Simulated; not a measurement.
Ga(H)(Cl)2(NH3) (Cl2GaH4N), SMILES N.[GaH]([Cl])[Cl] (of its parts, which are bonded in the computed structure), neutral, multiplicity 1.

Geometry optimised at PBE0-D3(BJ)/def2-SVP. The structure was generated by enumeration; whether it is a known compound was not checked.

Two levels are set side by side: PBE/def2-SVPD and CAM-B3LYP/def2-SVPD. Energy differences of separate SCF runs at the same geometry; the states with an electron removed or added have multiplicity 2 and 2. Differences are taken from unrounded values.

```json
[
 {"quantity": "vertical ionisation energy (eV)", "CAM-B3LYP": "10.67", "PBE": "9.90", "PBE minus CAM-B3LYP": "-0.78"},
 {"quantity": "vertical singlet–triplet gap (eV)", "CAM-B3LYP": "6.92", "PBE": "5.96", "PBE minus CAM-B3LYP": "-0.95"}
]
```
